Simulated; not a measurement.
Isolated molecules relaxed with PBE0-D4/def2-TZVP; ΔE leaves out vibrations. CCSD(T)/CBS is the MP2 limit (def2-TZVPP, def2-QZVPP) plus CCSD(T) − MP2 in def2-TZVPP, frozen cores. This one scheme is used for every species. DFT in def2-TZVPP. B3LYP here is the variant with VWN-RPA as its local correlation; programs differ in this. Each species was taken in one conformer, which may not be the lowest.

`[OH][Al]([Cl])[SiH2]Cl` + `CN[SiH2]F` → `CN([SiH2]F)[SiH2]Cl` + `[OH][AlH][Cl]`  (cleavage of the Si–Al bond)

```json
{"level": "B3LYP", "ΔE (kJ/mol)": "-52.1"}
{"level": "MP2/def2-TZVPP", "ΔE (kJ/mol)": "-75.4"}
```

Problem. What does CCSD(T)/CBS give? (Estimate.)

Solution. The calculation gave: -65.1 kJ/mol. The listed levels differ from it by 13.0, -10.3 kJ/mol.

Largest T1 diagnostic among the species: 0.011.

The D4 term adds −8.8 kJ/mol with B3LYP and −4.7 kJ/mol with PBE0; it sums over pairs of atoms, weighted by their polarisabilities, and B3LYP, whose exchange is more repulsive, gets the larger term. From PBE to PBE0 (25 % exact exchange), in def2-TZVPP and without D4, ΔE moves by −6.2 kJ/mol.

CCSD(T)/CBS has its own doubt, a few kJ/mol and more with outer-core shells, so smaller differences from it don't rank the levels.

Wall times of runs on species here (5 to 13 atoms): PBE0-D4/def2-TZVPP single point (4 runs), 0.9 to 7 s each on 2 to 4 threads, plus one NVIDIA H100 GPU for one of the runs; CCSD(T)/def2-QZVPP single point, 3.2 min on 2 threads. The processor was AMD EPYC 7R13 (where recorded). Some hosts and some GPUs were shared with other jobs. The program was a development build.
